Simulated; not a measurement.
Computed with an electronic-structure code on PBE0-D4/def2-TZVP structures; ΔE is electronic, products minus reactants. CCSD(T)/CBS is the MP2 limit (def2-TZVPP, def2-QZVPP) plus CCSD(T) − MP2 in def2-TZVPP, frozen cores. This one scheme is used for every species, atoms too. Functionals use def2-TZVPP. B3LYP here is the variant with VWN-RPA as its local correlation; programs differ in this. No spin–orbit coupling; open shells (•) take unrestricted orbitals. Spin–orbit coupling would lower the free atoms: a little for C, F, O, Si.

Consider the atomization: `F[SiH]1C=CO1` → 2 C• + F• + 3 H• + O• + Si•.

```
         level  ΔE (eV)  difference from CCSD(T)/CBS
       BLYP-D4    35.41                        -0.13
     r2SCAN-D4    35.66                         0.12
    r2SCANh-D4    35.33                        -0.21
  CAM-B3LYP-D4    35.55                         0.01
       ωB97M-V    35.62                         0.08
      PBE-QIDH    35.32                        -0.22
          BLYP    35.05                        -0.49
         B3LYP    35.00                        -0.54
       r2SCAN0    34.81                        -0.73
MP2/def2-TZVPP    35.69                         0.15
   CCSD(T)/CBS    35.54                            0
```

Largest T1 diagnostic among the species: 0.014.

From BLYP to BHLYP (50 % exact exchange), in def2-TZVPP and without D4, ΔE moves by −1.28 eV: exact exchange takes away binding that semilocal exchange gives to molecules. At CCSD(T), def2-SVP lies −2.48 eV from the extrapolated value and def2-TZVPP −1.05 eV: correlation converges slowly with the basis, and small sets miss more of it in the bonded molecule than in its fragments. Leaving LDA and LC-ωPBE aside and taking each functional with its dispersion term where it has one, the values, not all of them listed here, spread over 2.48 eV, from BHLYP-D4 to PBE-D4. LDA lies +4.92 eV from PBE without D4, its usual overbinding.

For atomizations the MP2-based limit and the directly extrapolated one differ by several kJ/mol either way, and by 10 to 25 for some Ge, Se and Sn compounds, so smaller differences from it don't rank the levels.

Wall-clock times of runs on species here (8 atoms): BLYP-D4/def2-TZVPP single point, 2.8 s; PBE0-D4/def2-TZVPP single point, 3.6 s; CCSD(T)/def2-SVP single point, 4.4 s; r2SCANh-D4/def2-TZVPP single point, 7 s; MP2/def2-QZVPP single point, 23 s; PBE0-D4/def2-TZVP vibrational analysis, 2.5 min. They ran on 2 threads of Arm Neoverse V1. The hosts were shared with other jobs. The program was a development build.
